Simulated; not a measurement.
Isolated molecules relaxed with PBE0-D4/def2-TZVP; ΔE leaves out vibrations. CBS: MP2 limit from def2 TZ/QZ plus the TZ coupled-cluster correction, frozen cores. def2 core potentials past Kr. For Nb outer-core shells are correlated without core-valence functions, which leaves a few kJ/mol of doubt a bond. Each species was taken in one conformer, which may not be the lowest.

Reaction (substitution at a C–N bond): `C[N]=[Nb]([F])([F])[F]` + `CN[Si](N)(F)F` → `CN[Si](F)(F)NC` + `[NH]=[Nb]([F])([F])[F]`

```
                 species  SCS-MP2/def2-TZVPP energy (Eh)
`C[N]=[Nb]([F])([F])[F]`                      -450.68876
         `CN[Si](N)(F)F`                      -639.65414
        `CN[Si](F)(F)NC`                      -678.86224
`[NH]=[Nb]([F])([F])[F]`                      -411.46507
```

Problem. Work out ΔE.

Solution. ΔE = (-678.86224) + (-411.46507) − (-450.68876) − (-639.65414) = 0.01559 Eh = +0.42 eV. CCSD(T)/CBS gives +0.36 eV.

Largest T1 diagnostic among the species: 0.021, so the coupled-cluster value is less sure than usual.

The D4 term adds −0.03 eV with B3LYP and −0.02 eV with PBE0; it sums over pairs of atoms, weighted by their polarisabilities, and B3LYP, whose exchange is more repulsive, gets the larger term.

B3LYP here is the variant with VWN-RPA as its local correlation; programs differ in this.

Wall-clock times of runs on species here (6 to 15 atoms): PBE0-D4/def2-TZVPP single point (4 runs), 2.4 to 7.5 s each on 2 to 4 threads, plus one NVIDIA H100 GPU for one of the runs; PBE0-D4/def2-TZVP vibrational analysis, 5.6 min on 4 threads. They ran on various AMD EPYC, Arm Neoverse and Intel Xeon processors (where recorded). Some hosts and some GPUs were shared, and the program was a development build.
